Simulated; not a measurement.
## Nudged elastic band run: GaH$_{5}$O$_{3}$

Input file:

```yaml
crystal:
  periodic: [false, false, false]
  atoms:
    - { symbol: Ga, position_ang: [-0.0663, -0.581055, -0.178187] }
    - { symbol: O, position_ang: [0.142021, -0.358221, 1.613818] }
    - { symbol: H, position_ang: [-0.706971, -0.249114, 2.084461] }
    - { symbol: O, position_ang: [1.415593, -0.786763, -1.170757] }
    - { symbol: H, position_ang: [2.212462, -0.77893, -0.605342] }
    - { symbol: O, position_ang: [-1.634674, -0.601574, -1.06513] }
    - { symbol: H, position_ang: [-2.401849, -0.501741, -0.469086] }
    - { symbol: H, position_ang: [-0.018421, 2.838866, 1.461003] }
    - { symbol: H, position_ang: [0.087439, 2.082534, 1.547721] }
basis:
  gaussian: { orbitals: def2-SVP }
hamiltonian:
  xc: blyp
  dispersion: d4
neb:
  order_check: false
  images: 5
  f_tol: 0.03
  max_iterations: 60
  final_atoms:
    - { symbol: Ga, position_ang: [0.14729959, 0.68765398, -0.17682763] }
    - { symbol: O, position_ang: [0.01047744, 0.09000793, 1.93729151] }
    - { symbol: H, position_ang: [-0.87078766, -0.27122747, 1.60739526] }
    - { symbol: O, position_ang: [1.51267754, -0.23528055, -0.94068844] }
    - { symbol: H, position_ang: [1.42288454, -1.20268163, -0.85404063] }
    - { symbol: O, position_ang: [-1.51835788, -0.17473876, -0.0602791] }
    - { symbol: H, position_ang: [-1.65555781, -0.91359929, -0.68216191] }
    - { symbol: H, position_ang: [0.18965841, 2.25043786, -0.14751278] }
    - { symbol: H, position_ang: [-0.20899418, 0.83342994, 2.53532472] }
  initial_path:
    images:
      - { positions_ang: [[-0.0663, -0.581055, -0.178187], [0.142021, -0.358221, 1.613818], [-0.706971, -0.249114, 2.084461], [1.415593, -0.786763, -1.170757], [2.212462, -0.77893, -0.605342], [-1.634674, -0.601574, -1.06513], [-2.401849, -0.501741, -0.469086], [-0.018421, 2.838866, 1.461003], [0.087439, 2.082534, 1.547721]] }
      - { positions_ang: [[-0.04517266, -0.39181649, -0.117521], [0.09719596, -0.21865067, 1.79004916], [-0.7723203, -0.23274404, 2.2207286], [1.45796608, -0.54441425, -1.07973601], [2.08579915, -0.85906843, -0.7438876], [-1.6088829, -0.41062158, -1.00461899], [-2.29265898, -0.62202082, -0.52727577], [0.02145147, 2.4851184, 1.15118021], [0.08592218, 1.85821988, 1.52958239]] }
      - { positions_ang: [[-0.02404532, -0.20257798, -0.05685499], [0.05237092, -0.07908034, 1.96628032], [-0.8376696, -0.21637409, 2.35699621], [1.50033916, -0.3020655, -0.98871502], [1.95913631, -0.93920686, -0.8824332], [-1.58309181, -0.21966915, -0.94410797], [-2.18346897, -0.74230065, -0.58546555], [0.06132394, 2.1313708, 0.84135742], [0.08440536, 1.63390576, 1.51144379]] }
      - { positions_ang: [[-0.00291799, -0.01333947, 0.00381101], [0.00754588, 0.06048999, 2.14251148], [-0.90301891, -0.20000413, 2.49326381], [1.54271225, -0.05971675, -0.89769404], [1.83247346, -1.01934529, -1.02097879], [-1.55730071, -0.02871673, -0.88359696], [-2.07427895, -0.86258047, -0.64365532], [0.10119641, 1.7776232, 0.53153463], [0.08288854, 1.40959165, 1.49330518]] }
      - { positions_ang: [[0.04715454, 0.22032501, -0.05640187], [0.00852307, 0.0703293, 2.07410483], [-0.89227516, -0.22374525, 2.1979743], [1.53270068, -0.11823801, -0.9120255], [1.69594382, -1.0804574, -0.96533274], [-1.54431976, -0.07739074, -0.60915768], [-1.93470524, -0.87958674, -0.65649085], [0.13068375, 1.93522809, 0.30518549], [-0.0144057, 1.21753775, 1.84064503]] }
      - { positions_ang: [[0.09722706, 0.45398949, -0.11661475], [0.00950026, 0.08016862, 2.00569817], [-0.88153141, -0.24748636, 1.90268478], [1.52268911, -0.17675928, -0.92635697], [1.55941418, -1.14156952, -0.90968669], [-1.53133882, -0.12606475, -0.33471839], [-1.79513153, -0.89659302, -0.66932638], [0.16017108, 2.09283297, 0.07883636], [-0.11169994, 1.02548384, 2.18798487]] }
      - { positions_ang: [[0.14729959, 0.68765398, -0.17682763], [0.01047744, 0.09000793, 1.93729151], [-0.87078766, -0.27122747, 1.60739526], [1.51267754, -0.23528055, -0.94068844], [1.42288454, -1.20268163, -0.85404063], [-1.51835788, -0.17473876, -0.0602791], [-1.65555781, -0.91359929, -0.68216191], [0.18965841, 2.25043786, -0.14751278], [-0.20899418, 0.83342994, 2.53532472]] }
```

Command:

```bash
$ dft run input.yaml --threads 2 --pin off --max-ram 3072MiB --backend cpu --events-out ev --progress --plain --runs-dir out
```

Output, in part (warnings, iteration lines):

```
NEB end point (image 0): max|allowed force component| = 9.755e-3 eV/Å (the criterion of neb.relax_end_points is 1.000e-2)
NEB end point (image 6): max|allowed force component| = 2.747e-2 eV/Å (the criterion of neb.relax_end_points is 1.000e-2)
NEB iter   1: max|band force component| = 1.610e1 eV/Å  barrier→ = 2.4285 eV  barrier← = 2.8154 eV  Δτ_max = 0.2000 Å  (191 SCF iters)
NEB iter   2: max|band force component| = 1.656e0 eV/Å  barrier→ = 1.0267 eV  barrier← = 1.4135 eV  Δτ_max = 0.1497 Å  (173 SCF iters)
NEB iter   3: max|band force component| = 5.681e-1 eV/Å  barrier→ = 0.8920 eV  barrier← = 1.2789 eV  Δτ_max = 0.1970 Å  (164 SCF iters)
NEB iter   4: max|band force component| = 2.183e0 eV/Å  barrier→ = 0.6724 eV  barrier← = 1.0593 eV  Δτ_max = 0.0980 Å  (166 SCF iters)
NEB iter   5: max|band force component| = 6.174e-1 eV/Å  barrier→ = 0.5337 eV  barrier← = 0.9205 eV  Δτ_max = 0.1916 Å  (151 SCF iters)
NEB iter   6: max|band force component| = 4.685e-1 eV/Å  barrier→ = 0.3736 eV  barrier← = 0.7605 eV  CI = image 3  Δτ_max = 0.2000 Å  (164 SCF iters)
NEB iter   7: max|band force component| = 8.046e-1 eV/Å  barrier→ = 0.7671 eV  barrier← = 1.1540 eV  CI = image 3  Δτ_max = 0.1000 Å  (153 SCF iters)
NEB iter   8: max|band force component| = 7.306e-1 eV/Å  barrier→ = 0.8214 eV  barrier← = 1.2083 eV  CI = image 3  Δτ_max = 0.2000 Å  (147 SCF iters)
NEB iter   9: max|band force component| = 1.538e0 eV/Å  barrier→ = 1.0263 eV  barrier← = 1.4131 eV  CI = image 3  Δτ_max = 0.0993 Å  (160 SCF iters)
NEB iter  10: max|band force component| = 3.132e-1 eV/Å  barrier→ = 0.9407 eV  barrier← = 1.3275 eV  CI = image 3  Δτ_max = 0.1942 Å  (149 SCF iters)
NEB iter  11: max|band force component| = 2.429e-1 eV/Å  barrier→ = 0.9395 eV  barrier← = 1.3263 eV  CI = image 3  Δτ_max = 0.1952 Å  (154 SCF iters)
NEB iter  12: max|band force component| = 4.881e-1 eV/Å  barrier→ = 0.9366 eV  barrier← = 1.3234 eV  CI = image 3  Δτ_max = 0.0988 Å  (152 SCF iters)
NEB iter  13: max|band force component| = 1.777e-1 eV/Å  barrier→ = 0.9359 eV  barrier← = 1.3227 eV  CI = image 3  Δτ_max = 0.1979 Å  (149 SCF iters)
NEB iter  14: max|band force component| = 1.344e-1 eV/Å  barrier→ = 0.9356 eV  barrier← = 1.3224 eV  CI = image 3  Δτ_max = 0.1972 Å  (147 SCF iters)
NEB iter  15: max|band force component| = 1.729e-1 eV/Å  barrier→ = 0.9355 eV  barrier← = 1.3223 eV  CI = image 3  Δτ_max = 0.1003 Å  (156 SCF iters)
NEB iter  16: max|band force component| = 3.049e-1 eV/Å  barrier→ = 0.9354 eV  barrier← = 1.3223 eV  CI = image 3  Δτ_max = 0.0499 Å  (148 SCF iters)
NEB iter  17: max|band force component| = 3.809e-1 eV/Å  barrier→ = 0.9354 eV  barrier← = 1.3222 eV  CI = image 3  Δτ_max = 0.0248 Å  (147 SCF iters)
NEB iter  18: max|band force component| = 1.422e-1 eV/Å  barrier→ = 0.9353 eV  barrier← = 1.3222 eV  CI = image 3  Δτ_max = 0.0497 Å  (138 SCF iters)
NEB iter  19: max|band force component| = 1.635e-1 eV/Å  barrier→ = 0.9353 eV  barrier← = 1.3221 eV  CI = image 3  Δτ_max = 0.0994 Å  (146 SCF iters)
NEB iter  20: max|band force component| = 1.931e-1 eV/Å  barrier→ = 0.9351 eV  barrier← = 1.3220 eV  CI = image 3  Δτ_max = 0.1980 Å  (145 SCF iters)
NEB iter  21: max|band force component| = 2.263e-1 eV/Å  barrier→ = 0.9347 eV  barrier← = 1.3216 eV  CI = image 3  Δτ_max = 0.0996 Å  (157 SCF iters)
NEB iter  22: max|band force component| = 2.389e-1 eV/Å  barrier→ = 0.9332 eV  barrier← = 1.3200 eV  CI = image 3  Δτ_max = 0.0499 Å  (146 SCF iters)
NEB iter  23: max|band force component| = 1.342e-1 eV/Å  barrier→ = 0.9302 eV  barrier← = 1.3170 eV  CI = image 3  Δτ_max = 0.0497 Å  (147 SCF iters)
NEB iter  24: max|band force component| = 7.641e-2 eV/Å  barrier→ = 0.9260 eV  barrier← = 1.3129 eV  CI = image 3  Δτ_max = 0.1005 Å  (145 SCF iters)
NEB iter  25: max|band force component| = 1.397e-1 eV/Å  barrier→ = 0.9147 eV  barrier← = 1.3016 eV  CI = image 3  Δτ_max = 0.0497 Å  (146 SCF iters)
NEB iter  26: max|band force component| = 1.287e-1 eV/Å  barrier→ = 0.9083 eV  barrier← = 1.2951 eV  CI = image 3  Δτ_max = 0.0496 Å  (141 SCF iters)
NEB iter  27: max|band force component| = 1.454e-1 eV/Å  barrier→ = 0.9013 eV  barrier← = 1.2882 eV  CI = image 3  Δτ_max = 0.0994 Å  (140 SCF iters)
NEB iter  28: max|band force component| = 1.762e-1 eV/Å  barrier→ = 0.8872 eV  barrier← = 1.2741 eV  CI = image 3  Δτ_max = 0.1932 Å  (143 SCF iters)
NEB iter  29: max|band force component| = 2.140e-1 eV/Å  barrier→ = 0.8720 eV  barrier← = 1.2589 eV  CI = image 3  Δτ_max = 0.1924 Å  (152 SCF iters)
NEB iter  30: max|band force component| = 2.113e-1 eV/Å  barrier→ = 0.8813 eV  barrier← = 1.2681 eV  CI = image 3  Δτ_max = 0.1968 Å  (154 SCF iters)
NEB iter  31: max|band force component| = 3.285e-1 eV/Å  barrier→ = 0.8757 eV  barrier← = 1.2626 eV  CI = image 3  Δτ_max = 0.1904 Å  (146 SCF iters)
NEB iter  32: max|band force component| = 2.615e-1 eV/Å  barrier→ = 0.8668 eV  barrier← = 1.2536 eV  CI = image 3  Δτ_max = 0.1598 Å  (149 SCF iters)
NEB iter  33: max|band force component| = 4.916e-1 eV/Å  barrier→ = 0.8665 eV  barrier← = 1.2533 eV  CI = image 3  Δτ_max = 0.0825 Å  (151 SCF iters)
NEB iter  34: max|band force component| = 3.969e-1 eV/Å  barrier→ = 0.8896 eV  barrier← = 1.2764 eV  CI = image 3  Δτ_max = 0.0833 Å  (139 SCF iters)
NEB iter  35: max|band force component| = 2.874e-1 eV/Å  barrier→ = 0.8829 eV  barrier← = 1.2698 eV  CI = image 3  Δτ_max = 0.0657 Å  (141 SCF iters)
NEB iter  36: max|band force component| = 7.436e-1 eV/Å  barrier→ = 0.8589 eV  barrier← = 1.2457 eV  CI = image 3  Δτ_max = 0.0328 Å  (141 SCF iters)
NEB iter  37: max|band force component| = 8.754e-1 eV/Å  barrier→ = 0.8129 eV  barrier← = 1.1997 eV  CI = image 3  Δτ_max = 0.0657 Å  (144 SCF iters)
NEB iter  38: max|band force component| = 1.053e0 eV/Å  barrier→ = 0.7379 eV  barrier← = 1.1247 eV  CI = image 3  Δτ_max = 0.1309 Å  (139 SCF iters)
NEB iter  39: max|band force component| = 1.262e0 eV/Å  barrier→ = 0.5782 eV  barrier← = 0.9650 eV  CI = image 3  Δτ_max = 0.1972 Å  (147 SCF iters)
NEB iter  40: max|band force component| = 1.326e0 eV/Å  barrier→ = 0.4229 eV  barrier← = 0.8098 eV  CI = image 3  Δτ_max = 0.2000 Å  (154 SCF iters)
NEB iter  41: max|band force component| = 1.166e0 eV/Å  barrier→ = 0.3894 eV  barrier← = 0.7762 eV  CI = image 3  Δτ_max = 0.1412 Å  (153 SCF iters)
NEB iter  42: max|band force component| = 1.887e0 eV/Å  barrier→ = 0.7419 eV  barrier← = 1.1287 eV  CI = image 3  Δτ_max = 0.1953 Å  (143 SCF iters)
NEB iter  43: max|band force component| = 2.348e0 eV/Å  barrier→ = 1.0312 eV  barrier← = 1.4181 eV  CI = image 3  Δτ_max = 0.1947 Å  (149 SCF iters)
NEB iter  44: max|band force component| = 2.115e0 eV/Å  barrier→ = 1.0066 eV  barrier← = 1.3935 eV  CI = image 3  Δτ_max = 0.1942 Å  (146 SCF iters)
NEB iter  45: max|band force component| = 2.113e0 eV/Å  barrier→ = 1.0695 eV  barrier← = 1.4563 eV  CI = image 3  Δτ_max = 0.1925 Å  (151 SCF iters)
NEB iter  46: max|band force component| = 1.938e0 eV/Å  barrier→ = 1.0939 eV  barrier← = 1.4808 eV  CI = image 3  Δτ_max = 0.1892 Å  (148 SCF iters)
NEB iter  47: max|band force component| = 1.054e0 eV/Å  barrier→ = 1.0654 eV  barrier← = 1.4522 eV  CI = image 3  Δτ_max = 0.1205 Å  (149 SCF iters)
NEB iter  48: max|band force component| = 4.304e-1 eV/Å  barrier→ = 0.9282 eV  barrier← = 1.3151 eV  CI = image 3  Δτ_max = 0.0761 Å  (140 SCF iters)
NEB iter  49: max|band force component| = 4.921e-1 eV/Å  barrier→ = 0.9443 eV  barrier← = 1.3312 eV  CI = image 3  Δτ_max = 0.0381 Å  (140 SCF iters)
NEB iter  50: max|band force component| = 4.590e-1 eV/Å  barrier→ = 0.9332 eV  barrier← = 1.3200 eV  CI = image 3  Δτ_max = 0.0766 Å  (135 SCF iters)
NEB iter  51: max|band force component| = 4.683e-1 eV/Å  barrier→ = 0.9166 eV  barrier← = 1.3034 eV  CI = image 3  Δτ_max = 0.0381 Å  (144 SCF iters)
NEB iter  52: max|band force component| = 1.691e-1 eV/Å  barrier→ = 0.9062 eV  barrier← = 1.2930 eV  CI = image 3  Δτ_max = 0.0760 Å  (139 SCF iters)
NEB iter  53: max|band force component| = 7.915e-2 eV/Å  barrier→ = 0.9007 eV  barrier← = 1.2876 eV  CI = image 3  Δτ_max = 0.1023 Å  (137 SCF iters)
NEB iter  54: max|band force component| = 1.796e-1 eV/Å  barrier→ = 0.8923 eV  barrier← = 1.2791 eV  CI = image 3  Δτ_max = 0.0516 Å  (141 SCF iters)
NEB iter  55: max|band force component| = 1.170e-1 eV/Å  barrier→ = 0.8912 eV  barrier← = 1.2781 eV  CI = image 3  Δτ_max = 0.0584 Å  (137 SCF iters)
NEB iter  56: max|band force component| = 6.897e-2 eV/Å  barrier→ = 0.8886 eV  barrier← = 1.2755 eV  CI = image 3  Δτ_max = 0.0497 Å  (137 SCF iters)
NEB iter  57: max|band force component| = 6.492e-2 eV/Å  barrier→ = 0.8863 eV  barrier← = 1.2731 eV  CI = image 3  Δτ_max = 0.0715 Å  (135 SCF iters)
NEB iter  58: max|band force component| = 7.523e-2 eV/Å  barrier→ = 0.8839 eV  barrier← = 1.2708 eV  CI = image 3  Δτ_max = 0.0361 Å  (133 SCF iters)
NEB iter  59: max|band force component| = 2.244e-1 eV/Å  barrier→ = 0.8830 eV  barrier← = 1.2698 eV  CI = image 3  Δτ_max = 0.0182 Å  (128 SCF iters)
NEB iter  60: max|band force component| = 7.925e-2 eV/Å  barrier→ = 0.8834 eV  barrier← = 1.2702 eV  CI = image 3  Δτ_max = 0.0361 Å  (129 SCF iters)
Error: NEB band did not converge after 60 iterations: max|band force component| = 7.93e-2 eV/Å (threshold 3.0e-2); raise `neb.max_iterations` in a new run, which can start from the last band evaluated (`neb.initial_path`, with `crystal.atoms` and `neb.final_atoms` set to its first and last images), …
```

The run ended unconverged. The band didn't meet its force threshold, so its energies are provisional: the largest band force was still 0.08 eV/Å, and over the last iterations the top stayed at 0.88 eV. Neighbouring images lie up to 4.2 Å apart, so the band is torn or far too coarse. The orbitals stay closed-shell, which can raise the energy where a bond breaks towards radicals; this wasn't checked here.

Final band (atoms are numbered from 1 in the order of the input):

```csv
image,path coordinate (Å),energy (eV),H8–H9 (Å),Ga1–H8 (Å),O2–H9 (Å)
0,0.00,0.00,0.77,3.79,2.44
1,4.23,0.02,0.77,3.68,4.48
2,8.47,0.02,0.77,4.80,2.36
3,12.70,0.88,1.03,1.92,1.31
4,14.05,0.08,2.02,1.60,0.99
5,15.39,-0.35,2.72,1.57,0.98
6,16.73,-0.39,3.06,1.56,0.98
```

Run time: 7.7 min on 2 threads of Arm Neoverse V1 (shared host), peak memory 0.15 GiB.
